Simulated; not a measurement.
An input meant for NbSe₂ (charge 0, quartet; atoms displaced at random, 0.03 Å in each coordinate).

```yaml
crystal:
  periodic: [false, false, false]
  atoms:
    - {symbol: Nb, position_ang: [0.387859, 1.023309, 0.907613]}
    - {symbol: Se, position_ang: [-0.434296, 0.330118, -1.274678]}
    - {symbol: Se, position_ang: [-0.025482, -1.328391, 0.296321]}
basis:
  gaussian: {orbitals: def2-SVPD}
magnetization: {spin_polarized: true, initial_magnetization: 3}
hamiltonian: {xc: {name: HF}}
correlation: {method: mp2, frozen_orbitals: {Nb: 9}}
scf: {omitted_lower_state_checks: [starts]}
```

```sh
$ dft run in.yaml --threads 2 --pin off --events-out ev --progress --plain --max-ram 4352MiB
```

Shortened log:

```
Functional definition: HF
Error: "frozen_orbitals" has no count for Se
```

**Question.** What is wrong with this run?

**Answer.** Frozen orbitals are typed for one element alone, and the program wants a count for each (the count typed has to fit that element's core, too). The input was rejected before any iteration.

A run of the calculation behind this (3 atoms in its input) lasted 0.05 s of wall time on 2 threads of Arm Neoverse V2. The host was shared with other jobs. The program was a development build.
